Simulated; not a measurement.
Pu41+, configuration [Kr] 4d10 4f7.

Calculated with a radial shooting solver on a logarithmic mesh with Libxc functionals: scalar-relativistic Kohn-Sham, r2SCAN, spin-polarised, spherical densities, finite nucleus; open shells are filled with parallel spins first (spin-orbit coupling, left out, can overturn this in heavy ions); meta-GGA in the generalised Kohn-Sham scheme; Fermi nuclear charge, rms radius 5.8948 fm.

Energy parts (hartree):
| part | energy |
|---|---|
| total | -28575.7169 |
| kinetic | 34033.0049 |
| electron-nucleus | -69371.4942 |
| Hartree | 7188.4849 |
| exchange-correlation | -425.7125 |

Orbitals (lengths in bohr, moments of r in powers of bohr; <r^-3> diverges for s and p1/2):
| orbital | occ. | eigenvalue (hartree) | <r> | <1/r> | <r^-3> |
|---|---|---|---|---|---|
| 1s up | 1 | -4555.127 | 0.01322 | 127.4 | - |
| 1s down | 1 | -4555.128 | 0.01322 | 127.4 | - |
| 2s up | 1 | -908.7104 | 0.05547 | 30.09 | - |
| 2s down | 1 | -908.7019 | 0.05547 | 30.09 | - |
| 2p up | 3 | -760.0863 | 0.05198 | 24.83 | 52120 |
| 2p down | 3 | -760.0749 | 0.05198 | 24.84 | 52130 |
| 3s up | 1 | -275.5288 | 0.1427 | 11.12 | - |
| 3s down | 1 | -274.9782 | 0.1425 | 11.14 | - |
| 3p up | 3 | -234.2409 | 0.1472 | 9.646 | 12880 |
| 3p down | 3 | -233.6541 | 0.1469 | 9.666 | 12930 |
| 3d up | 5 | -199.6356 | 0.1340 | 8.914 | 1399 |
| 3d down | 5 | -199.1854 | 0.1337 | 8.931 | 1406 |
| 4s up | 1 | -111.0982 | 0.2989 | 5.044 | - |
| 4s down | 1 | -110.3575 | 0.2997 | 5.022 | - |
| 4p up | 3 | -96.87461 | 0.3180 | 4.478 | 3813 |
| 4p down | 3 | -96.19864 | 0.3189 | 4.457 | 3772 |
| 4d up | 5 | -83.32347 | 0.3221 | 4.113 | 396.9 |
| 4d down | 5 | -82.63131 | 0.3233 | 4.092 | 391.9 |
| 4f up | 7 | -70.03340 | 0.3025 | 3.832 | 95.50 |
| 4f down | 0 | -69.18953 | 0.3039 | 3.818 | 94.88 |

The highest occupied level is 4f up at -1905.7 eV. Spin moment in Bohr magnetons: 7. The density falls to 0.001 e/bohr^3 at r = 0.96 bohr.

Run time: the calculation behind this took 0.19 s on one thread (processor not recorded).
